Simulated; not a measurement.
**Nudged elastic band run: CH6Ge**

input.yaml

```yaml
crystal:
  periodic: [false, false, false]
  atoms:
    - { symbol: Ge, position_ang: [0.17593, -0.027783, 0.359738] }
    - { symbol: H, position_ang: [-0.263051, -0.297955, 1.815458] }
    - { symbol: C, position_ang: [2.137796, 0.031394, 0.238539] }
    - { symbol: H, position_ang: [2.568818, -0.928613, 0.558752] }
    - { symbol: H, position_ang: [2.45117, 0.229129, -0.797115] }
    - { symbol: H, position_ang: [2.535918, 0.827999, 0.884169] }
    - { symbol: H, position_ang: [-0.43173, 1.316813, -0.095993] }
    - { symbol: H, position_ang: [-0.384652, -1.150984, -0.53975] }
basis:
  gaussian: { orbitals: def2-SVP }
hamiltonian:
  xc: b3lyp
  dispersion: d4
neb:
  order_check: false
  images: 5
  f_tol: 0.03
  max_iterations: 60
  final_atoms:
    - { symbol: Ge, position_ang: [-0.8881925, -0.02899029, 0.41379558] }
    - { symbol: H, position_ang: [1.2417568, -0.12783874, 1.2724062] }
    - { symbol: C, position_ang: [2.15597657, -0.02698111, 0.64667349] }
    - { symbol: H, position_ang: [2.65931568, -1.00307017, 0.63153311] }
    - { symbol: H, position_ang: [1.9164445, 0.28621433, -0.37749664] }
    - { symbol: H, position_ang: [2.78906075, 0.73044759, 1.12889983] }
    - { symbol: H, position_ang: [-0.57710214, 1.22242036, -0.53476752] }
    - { symbol: H, position_ang: [-0.50706065, -1.05220197, -0.75724605] }
  initial_path:
    images:
      - { positions_ang: [[0.17593, -0.027783, 0.359738], [-0.263051, -0.297955, 1.815458], [2.137796, 0.031394, 0.238539], [2.568818, -0.928613, 0.558752], [2.45117, 0.229129, -0.797115], [2.535918, 0.827999, 0.884169], [-0.43173, 1.316813, -0.095993], [-0.384652, -1.150984, -0.53975]] }
      - { positions_ang: [[0.11657098, -0.02497419, 0.2426693], [0.12007166, -0.19951448, 1.71566663], [2.11961447, 0.02670026, 0.34914939], [2.528561, -0.96005155, 0.5192963], [2.33912668, 0.33431826, -0.66668803], [2.60118286, 0.73465717, 1.02219306], [-0.54047068, 1.28856767, -0.23169112], [-0.49445798, -1.19970313, -0.52679752]] }
      - { positions_ang: [[0.05721197, -0.02216539, 0.12560059], [0.50319431, -0.10107397, 1.61587525], [2.10143295, 0.02200652, 0.45975979], [2.48830399, -0.99149011, 0.4798406], [2.22708337, 0.43950752, -0.53626105], [2.66644771, 0.64131534, 1.16021712], [-0.64921136, 1.26032234, -0.36738925], [-0.60426395, -1.24842226, -0.51384505]] }
      - { positions_ang: [[-0.00214705, -0.01935658, 0.00853189], [0.88631697, -0.00263345, 1.51608388], [2.08325142, 0.01731277, 0.57037018], [2.44804699, -1.02292866, 0.44038489], [2.11504005, 0.54469678, -0.40583408], [2.73171257, 0.54797351, 1.29824118], [-0.75795203, 1.23207701, -0.50308737], [-0.71406993, -1.29714139, -0.50089257]] }
      - { positions_ang: [[-0.29749553, -0.02256782, 0.14361979], [1.00479691, -0.04436854, 1.43485798], [2.10749314, 0.00254814, 0.59580462], [2.51846988, -1.01630916, 0.50410096], [2.04884154, 0.45853597, -0.39638827], [2.75082863, 0.6087982, 1.24179406], [-0.69766874, 1.22885813, -0.51364742], [-0.64506683, -1.21549492, -0.58634373]] }
      - { positions_ang: [[-0.59284402, -0.02577905, 0.27870768], [1.12327685, -0.08610364, 1.35363209], [2.13173485, -0.01221648, 0.62123906], [2.58889278, -1.00968967, 0.56781704], [1.98264302, 0.37237515, -0.38694245], [2.76994469, 0.6696229, 1.18534695], [-0.63738544, 1.22563925, -0.52420747], [-0.57606374, -1.13384844, -0.67179489]] }
      - { positions_ang: [[-0.8881925, -0.02899029, 0.41379558], [1.2417568, -0.12783874, 1.2724062], [2.15597657, -0.02698111, 0.64667349], [2.65931568, -1.00307017, 0.63153311], [1.9164445, 0.28621433, -0.37749664], [2.78906075, 0.73044759, 1.12889983], [-0.57710214, 1.22242036, -0.53476752], [-0.50706065, -1.05220197, -0.75724605]] }
```

Launched with:

```bash
$ dft run input.yaml --threads 1 --pin off --max-ram 2048MiB --backend cpu --events-out ev --progress --plain --runs-dir out
```

Output, in part (warnings, iteration lines, the closing report on the highest movable image, with atoms numbered from 0):

```
NEB end point (image 0): max|allowed force component| = 1.056e-2 eV/Å (the criterion of neb.relax_end_points is 1.000e-2)
NEB end point (image 6): max|allowed force component| = 1.404e-2 eV/Å (the criterion of neb.relax_end_points is 1.000e-2)
NEB iter   1: max|band force component| = 3.755e0 eV/Å  barrier→ = 4.4480 eV  barrier← = 3.1988 eV  Δτ_max = 0.2000 Å  (166 SCF iters)
NEB iter   2: max|band force component| = 1.899e0 eV/Å  barrier→ = 2.8060 eV  barrier← = 1.5569 eV  Δτ_max = 0.1876 Å  (132 SCF iters)
NEB iter   3: max|band force component| = 1.842e0 eV/Å  barrier→ = 2.3265 eV  barrier← = 1.0773 eV  Δτ_max = 0.0944 Å  (127 SCF iters)
NEB iter   4: max|band force component| = 1.681e0 eV/Å  barrier→ = 2.3295 eV  barrier← = 1.0804 eV  CI = image 3  Δτ_max = 0.0956 Å  (119 SCF iters)
NEB iter   5: max|band force component| = 9.476e-1 eV/Å  barrier→ = 2.5420 eV  barrier← = 1.2929 eV  CI = image 3  Δτ_max = 0.1117 Å  (123 SCF iters)
NEB iter   6: max|band force component| = 3.715e-1 eV/Å  barrier→ = 2.6332 eV  barrier← = 1.3841 eV  CI = image 3  Δτ_max = 0.0289 Å  (122 SCF iters)
NEB iter   7: max|band force component| = 1.241e-1 eV/Å  barrier→ = 2.6304 eV  barrier← = 1.3812 eV  CI = image 3  Δτ_max = 0.0388 Å  (112 SCF iters)
NEB iter   8: max|band force component| = 6.912e-2 eV/Å  barrier→ = 2.6280 eV  barrier← = 1.3789 eV  CI = image 3  Δτ_max = 0.1144 Å  (117 SCF iters)
NEB iter   9: max|band force component| = 1.169e-1 eV/Å  barrier→ = 2.6251 eV  barrier← = 1.3759 eV  CI = image 3  Δτ_max = 0.0571 Å  (114 SCF iters)
NEB iter  10: max|band force component| = 1.235e-1 eV/Å  barrier→ = 2.6220 eV  barrier← = 1.3728 eV  CI = image 3  Δτ_max = 0.0571 Å  (114 SCF iters)
NEB iter  11: max|band force component| = 1.034e-1 eV/Å  barrier→ = 2.6197 eV  barrier← = 1.3706 eV  CI = image 3  Δτ_max = 0.0571 Å  (114 SCF iters)
NEB iter  12: max|band force component| = 1.043e-1 eV/Å  barrier→ = 2.6180 eV  barrier← = 1.3688 eV  CI = image 3  Δτ_max = 0.0285 Å  (112 SCF iters)
NEB iter  13: max|band force component| = 6.729e-2 eV/Å  barrier→ = 2.6174 eV  barrier← = 1.3682 eV  CI = image 3  Δτ_max = 0.0284 Å  (114 SCF iters)
NEB iter  14: max|band force component| = 4.805e-2 eV/Å  barrier→ = 2.6171 eV  barrier← = 1.3679 eV  CI = image 3  Δτ_max = 0.0284 Å  (114 SCF iters)
NEB iter  15: max|band force component| = 3.821e-2 eV/Å  barrier→ = 2.6169 eV  barrier← = 1.3678 eV  CI = image 3  Δτ_max = 0.0284 Å  (113 SCF iters)
NEB iter  16: max|band force component| = 3.027e-2 eV/Å  barrier→ = 2.6169 eV  barrier← = 1.3677 eV  CI = image 3  Δτ_max = 0.0128 Å  (105 SCF iters)
NEB iter  17: max|band force component| = 2.209e-2 eV/Å  barrier→ = 2.6169 eV  barrier← = 1.3677 eV  CI = image 3  Δτ_max = 0.0000 Å  (223 SCF iters)
Total energy: -57644.02383550 eV, -2118.3788034318 hartree
Atom 0 at    -0.366785    -0.053812     0.409286 Å, force    -0.000946    -0.000870    -0.000522 eV/Å
Atom 1 at     0.739030    -0.224608     1.486592 Å, force    -0.000069    -0.001985    -0.000748 eV/Å
Atom 2 at     2.011603     0.000416     0.412736 Å, force     0.003060     0.006533     0.002493 eV/Å
Atom 3 at     2.438190    -0.972908     0.682537 Å, force    -0.001143    -0.000742    -0.001146 eV/Å
Atom 4 at     2.152293     0.217057    -0.651144 Å, force    -0.000431    -0.002800    -0.000300 eV/Å
Atom 5 at     2.405272     0.809884     1.038958 Å, force    -0.000257    -0.000366    -0.000231 eV/Å
Atom 6 at    -0.326024     1.347759    -0.249145 Å, force     0.000835     0.000564    -0.000052 eV/Å
Atom 7 at    -0.263380    -1.123788    -0.706021 Å, force    -0.001049    -0.000334     0.000507 eV/Å
Dipole moment:     0.198230     0.006367    -0.008837 e Å
```

It converged. Neighbouring images differ by up to 1.3 eV, so the band resolves the path poorly. A vibrational analysis at the climbing image gives one clearly imaginary mode, 1135i cm⁻¹: a first-order saddle point. The orbitals stay closed-shell, which can raise the energy where a bond breaks towards radicals; this wasn't checked here.

Final band (atoms are numbered from 1 in the order of the input):

| image | path coordinate (Å) | energy (kJ/mol) | Ge1–H2 (Å) | Ge1–C3 (Å) | H2–C3 (Å) |
| --- | --- | --- | --- | --- | --- |
| 0 | 0.00 | 0.0 | 1.54 | 1.97 | 2.89 |
| 1 | 0.48 | 28.0 | 1.53 | 1.94 | 2.49 |
| 2 | 0.97 | 151.0 | 1.49 | 2.07 | 2.05 |
| 3 | 1.45 | 252.5 | 1.55 | 2.38 | 1.68 |
| 4 | 1.89 | 175.8 | 1.75 | 2.54 | 1.25 |
| 5 | 2.33 | 124.0 | 2.06 | 2.86 | 1.12 |
| 6 | 2.77 | 120.5 | 2.30 | 3.05 | 1.11 |

Time of the run: 3.4 min on 1 thread of Arm Neoverse V2, with other jobs on the host, peak memory 0.14 GiB.
